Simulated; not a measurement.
Relaxation path of [CH3Te]+ (intended: bonds C1–Te2, C1–H3, C1–H4, C1–H5) (positions of C1 and Te2 exchanged). Method: PBE/def2-TZVP with def2 ECPs, restricted.

```xyz
5

C      1.9097     0.0748    -0.0195
Te    -0.2067    -0.0541     0.0245
H     -0.5826    -0.7988    -0.6960
H     -0.5949    -0.1640     1.0479
H     -0.5255     0.9421    -0.3568
```
Charge +1, spin multiplicity 1.

Energy above the end point at the optimiser's evaluations (trial steps that it rejected included):

```
evaluation | kcal/mol
        1 | ############################## 486.98
        2 | ######## 128.93
        3 | # 20.95
        4 |  5.56
        5 |  2.49
        6 |  0.95
        7 |  0.12
        8 |  0.03
        9 |  0.02
       10 |  0.00
       11 |  0.02
       12 |  0.00
```

Distances along the way (Å):

| evaluation | C1–H3 | C1–H4 | C1–H5 | Te2–H3 |
|---|---|---|---|---|
| 1 | 2.73 | 2.73 | 2.61 | 1.10 |
| 3 | 3.19 | 3.20 | 2.97 | 1.55 |
| 5 | 3.55 | 3.55 | 2.88 | 1.72 |
| 7 | 3.53 | 3.53 | 2.58 | 1.72 |
| 9 | 3.53 | 3.53 | 2.58 | 1.73 |
| 12 | 3.52 | 3.52 | 2.52 | 1.73 |

Outcome: it keeps the bonding that the shown geometry already has, which is not the intended one; minimum (Cs). Another start of this set ends 158.3 kcal/mol lower at this level (the intended structure, bonds C1–Te2, C1–H3, C1–H4, C1–H5; Cs). Both are closed-shell singlets; the triplet, the expected ground state of the intended structure (isovalent with methylnitrene), was not run.
